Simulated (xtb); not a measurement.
The aim was a calculation of HSSi (SMILES [Si]=[SH+]), charge +1, singlet, at a GFN2-xTB geometry with GFN2-xTB (xtb).

Here is a job for xtb.
```
$ xtb mol.xyz --gfn 2 --chrg 1 --uhf 0 --json

# file mol.xyz
3

Si    1.02786580   -0.53374027   -0.01003020
S    -0.79987047    0.50345971    0.01180767
H    -1.03756745    0.17752432   -0.00628460
```

Output, abridged:

```
   ID    Z sym.   atoms
    1   14 Si     1
    2   16 S      2
    3    1 H      3

           -------------------------------------------------
          |                Calculation Setup                |
           -------------------------------------------------

           -------------------------------------------------
          |                 G F N 2 - x T B                 |
           -------------------------------------------------

          ...................................................
          :                      SETUP                      :
          :.................................................:
          :  # basis functions                  21          :
          :  # atomic orbitals                  19          :
          :  # shells                            7          :
          :  # electrons                        10          :
          :  max. iterations                   250          :
          :  Hamiltonian                  GFN2-xTB          :
          :  restarted?                      false          :
          :  GBSA solvation                  false          :
          :  PC potential                    false          :
          :  electronic temp.          300.0000000     K    :
          :  accuracy                    1.0000000          :
          :  -> integral cutoff          0.2500000E+02      :
          :  -> integral neglect         0.1000000E-07      :
          :  -> SCF convergence          0.1000000E-05 Eh   :
          :  -> wf. convergence          0.1000000E-03 e    :
          :  Broyden damping             0.4000000          :
          :  net charge                          1          :
          :  unpaired electrons                  0          :
          ...................................................

 iter      E             dE          RMSdq      gap      omega  full diag
   1     -4.9672324 -0.496723E+01  0.155E+01    3.03       0.0  T
   2     -4.9951639 -0.279314E-01  0.105E+01    2.63       1.0  T
   3     -4.9973044 -0.214050E-02  0.286E+00    2.86       1.0  T
   4     -4.9956108  0.169358E-02  0.220E+00    2.61       1.0  T
   5     -4.9793667  0.162441E-01  0.345E+00    3.21       1.0  T
   6     -4.9992613 -0.198946E-01  0.538E-01    2.87       1.0  T
   7     -4.9984567  0.804579E-03  0.786E-01    2.91       1.0  T
   8     -4.9995795 -0.112278E-02  0.341E-01    2.86       1.0  T
   9     -4.9997320 -0.152514E-03  0.122E-01    2.84       1.0  T
[...]
        13                         -0.2592739              -7.0552
        14                         -0.2431378              -6.6161
        15                         -0.2389468              -6.5021
        16                         -0.1811354              -4.9289
       ...                                ...                  ...
        19                          5.7470972             156.3865
      -------------------------------------------------------------
                  HL-Gap            0.1039347 Eh            2.8282 eV
             Fermi-level           -0.6060599 Eh          -16.4917 eV

     #   Z          covCN         q      C6AA      α(0)
     1  14 Si       0.893     0.671   208.353    31.367
     2  16 S        1.805    -0.053   143.253    20.145
     3   1 H        0.940     0.382     0.509     1.116

 Mol. C6AA /au·bohr⁶  :        724.074806
 Mol. C8AA /au·bohr⁸  :      42764.990061
 Mol. α(0) /au        :         52.627789

Wiberg/Mayer (AO) data.
largest (>0.10) Wiberg bond orders for each atom

 ---------------------------------------------------------------------------
     #   Z sym  total        # sym  WBO       # sym  WBO       # sym  WBO
 ---------------------------------------------------------------------------
     1  14 Si   1.940 --     2 S    1.929
     2  16 S    2.773 --     1 Si   1.929     3 H    0.844
     3   1 H    0.854 --     2 S    0.844
 ---------------------------------------------------------------------------

Topologies differ in total number of bonds
Writing topology from bond orders to xtbtopo.mol

molecular dipole:
                 x           y           z       tot (Debye)
 q only:        0.636      -0.600      -0.018
   full:        0.587      -0.873      -0.032       2.676
molecular quadrupole (traceless):
                xx          xy          yy          xz          yz          zz
 q only:        3.541      -2.235      -1.262      -0.021       0.015      -2.278
  q+dip:        4.469      -2.363      -2.107      -0.013      -0.021      -2.362
   full:        3.288      -0.028      -1.860       0.064      -0.020      -1.428

           -------------------------------------------------
          | TOTAL ENERGY                2.292588181134 Eh   |
          | GRADIENT NORM              35.683611692951 Eh/α |
          | HOMO-LUMO GAP               2.828207072118 eV   |
           -------------------------------------------------

normal termination of xtb
```

Task: What went wrong, and how is it mended?

Result: Atom 3 was placed far too close to atom 2. The run ends without an error, but with the wrong result: 2.29259 Eh against -5.00585 Eh for the correct input (7.30 Eh). Signs: gap 2.83 eV in place of 2.45 eV; gradient norm 35.684 Eh/bohr in place of 0.000 Eh/bohr. Mend: move it back to a bonding distance.
```diff
-H    -1.03756745    0.17752432   -0.00628460
+H     -1.59219374    -0.58299159    -0.04849990
```
